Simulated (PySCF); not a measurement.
Geometry:
```
atom   x (Å)   y (Å)   z (Å)
 Cu1   0.153   0.775   0.014
  O2   2.122   1.071   0.034
  C3   2.659   2.214   0.049
  C4   4.169   2.222   0.057
  C5   1.986   3.449   0.060
  C6   0.586   3.636   0.054
  C7   0.073   5.056   0.066
  N8  -0.296   2.659   0.035
  H9   4.600   3.232   0.068
 H10   4.527   1.664   0.937
 H11   4.535   1.681  -0.829
 H12   2.601   4.349   0.075
 H13   0.885   5.793   0.110
 H14  -0.586   5.214   0.935
 H15  -0.523   5.251  -0.839
 H16  -1.249   3.013   0.034
 C17  -0.622  -0.875  -0.017
 N18  -1.106  -1.941  -0.037
 C19  -1.685  -3.249  -0.056
 C20  -2.600  -3.347  -1.278
 C21  -0.551  -4.273  -0.143
 C22  -2.484  -3.433   1.236
 H23  -2.032  -3.185  -2.205
 H24  -3.058  -4.347  -1.319
 H25  -3.403  -2.597  -1.225
 H26  -0.969  -5.290  -0.156
 H27   0.124  -4.181   0.720
 H28   0.037  -4.124  -1.060
 H29  -3.281  -2.679   1.311
 H30  -1.831  -3.338   2.115
 H31  -2.944  -4.431   1.247
```

[PySCF 2.14.0 with density-fitted response routines: B3LYP/pcSseg-1 (pcSseg-2 on Cu) with gauge-including orbitals; structure optimised with PBE0-D3(BJ)/def2-SVP; gas phase; single conformer; fast rotation and ring inversion assumed for equivalent nuclei; no relativistic terms]

Shifts are taken against calculated references (same method and geometry level): TMS for $^{13}$C, $^{1}$H; H2O for $^{17}$O; $^{15}$N vs NH3.

| atoms | nucleus | count | δ (ppm) |
| --- | --- | --- | --- |
| N18 | $^{15}$N | 1 | 208.8 |
| C4 | $^{13}$C | 1 | 29.4 |
| C17 | $^{13}$C | 1 | 150.5 |
| H16 | $^{1}$H | 1 | 5.86 |
| C7 | $^{13}$C | 1 | 28.4 |
| H23/H24/H25/H26/H27/H28/H29/H30/H31 | $^{1}$H | 9 | 1.47 |
| H9/H10/H11 | $^{1}$H | 3 | 1.80 |
| C19 | $^{13}$C | 1 | ? |
| H13/H14/H15 | $^{1}$H | 3 | ? |
| C6 | $^{13}$C | 1 | ? |
| C3 | $^{13}$C | 1 | 190.8 |
| C5 | $^{13}$C | 1 | ? |
| O2 | $^{17}$O | 1 | ? |
| H12 | $^{1}$H | 1 | 4.69 |
| C20/C21/C22 | $^{13}$C | 3 | 33.4 |
| N8 | $^{15}$N | 1 | 196.0 |

Q: Fill in the missing shifts.

A: 
- C6: 173.4 ppm, carbon bonded to 2 C, N
- C5: 97.9 ppm, carbon bonded to 2 C, H
- C19: 53.8 ppm, carbon bonded to 3 C, N
- H13/H14/H15: 1.69 ppm, hydrogen on a carbon bonded to C
- O2: 378.3 ppm, oxygen bonded to C, Cu

Exchangeable OH/NH protons stand at their gas-phase positions; hydrogen bonding in a real sample shifts them, mostly to higher δ. Shifts are as computed, not scaled to solution data. Of 1328 compounds with measured shifts, 309 miss one by over three times the rms of a fit or turn the order of signals round; such compounds aren't used in these exercises. Signals without a measured value on file couldn't be tested in this way. Unscaled 17O shifts of doubly bonded oxygen tend to come out too high, by tens of ppm or more. Experimental scales use liquid or dissolved standards, which lie at an offset from isolated NH3 (liquid NH3: subtract about 20 ppm) and H2O (liquid H2O: subtract about 36 ppm). Unscaled 15N shifts of sp2 nitrogen often come out too high even then, by a few to some tens of ppm.

Cost: the B3LYP/pcSseg-1 Cu:pcSseg-2 NMR shielding run behind this (31 atoms in its input) took 4.9 min of wall time on 2 threads of Intel Xeon Platinum 8259CL, with a peak memory of 3 GiB. The host was shared with other jobs, which can slow a run.
